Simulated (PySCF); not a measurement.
Positional isomers: benzothiophene fluoro+silyl. Isolated molecules, 0 K electronic values unless said otherwise. Strings in code marks are SMILES.

All values below come from PBE-D3(BJ)/def2-TZVP // PBE-D3(BJ)/def2-SVP in PySCF. All candidates: neutral, multiplicity 1. Excitations are Tamm–Dancoff values on a coarser integration grid. The basis has no diffuse functions, so Rydberg states are missing or too high.

| Quantity | Result |
|---|---|
| LUMO | -2.18 eV |
| S1 excitation (TDA) | 4.06 eV |
| brightest of the four lowest singlets (TDA) | 4.06 eV |

### Question
Name which member has these values.
A. `Fc1cc([SiH3])c2sccc2c1`
B. `Fc1c([SiH3])sc2ccccc12`
C. `Fc1cc2sccc2cc1[SiH3]`
D. `Fc1cc([SiH3])c2ccsc2c1`

### Answer
A, `Fc1cc([SiH3])c2sccc2c1`. The others give `Fc1cc([SiH3])c2ccsc2c1`: -2.16 eV, 4.06 eV, 5.02 eV; `Fc1cc2sccc2cc1[SiH3]`: -1.97 eV, 4.16 eV, 5.10 eV; `Fc1c([SiH3])sc2ccccc12`: -2.19 eV, 4.00 eV, 5.07 eV
